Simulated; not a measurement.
Values are calculated unless marked as measured or tabulated.
Species: Pa5+. Configuration: [Rn]. Level of theory: scalar-relativistic Kohn-Sham, r2SCAN, spin-polarised, spherical densities, finite nucleus; meta-GGA in the generalised Kohn-Sham scheme; Fermi nuclear charge, rms radius 5.6995 fm (a radial shooting solver on a logarithmic mesh with Libxc functionals).

Unscreened Slater integrals over Kohn-Sham orbitals (hartree). They are taken over the spin-up orbitals.

\begin{tabular}{lr}
integral & value \\ \hline
F0(6p,6p) & 0.52475 \\
F2(6p,6p) & 0.29006 \\
F0(6p,6s) & 0.56232 \\
G1(6p,6s) & 0.36035 \\
F0(6p,5d) & 0.63194 \\
F2(6p,5d) & 0.22204 \\
G1(6p,5d) & 0.067975 \\
G3(6p,5d) & 0.065351 \\
F0(6s,6s) & 0.61464 \\
F0(6s,5d) & 0.71944 \\
G2(6s,5d) & 0.12666 \\
F0(5d,5d) & 1.0011 \\
F2(5d,5d) & 0.53165 \\
F4(5d,5d) & 0.36221 \\
\end{tabular}

Run time: the run behind this needed 0.25 s of wall time on one thread (processor not recorded).
